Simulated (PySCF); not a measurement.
CH$_{3}$ClGa (SMILES [CH3][Ga+][Cl]), charge +1, singlet, geometry from GFN2-xTB (such geometries of metal compounds can be far from the true shape).

Input for PySCF:
```python
from pyscf import gto, scf, dft

mol = gto.Mole()
mol.atom = '''
    Ga   -0.029496    0.210920   -0.171801
    C    -0.251829    1.800779   -1.466789
    H    -1.092639    2.407264   -1.111890
    H    -0.452327    1.394909   -2.464692
    H     0.681047    2.375541   -1.455355
    Cl    0.193486   -1.383583    1.126971
'''
mol.basis = 'def2-svp'
mol.charge = 1
mol.spin = 0
mol.verbose = 4
mol.build()

mf = dft.RKS(mol)
mf.xc = 'r2scan'
mf.grids.atom_grid = (99, 590)
mf.grids.prune = None
mf.kernel()
```

What nuclear repulsion energy does R2SCAN/def2-SVP in PySCF give?

229.8785 Eh

Predict the HOMO-LUMO gap from R2SCAN/def2-SVP.

5.71 eV

What is the computed total energy (R2SCAN/def2-SVP)?

-2424.2454 Eh

Predict the Mulliken (on the basis functions themselves) charges in atom order from R2SCAN/def2-SVP.

Ga1 0.70, C2 -0.22, H3 0.16, H4 0.16, H5 0.16, Cl6 0.04
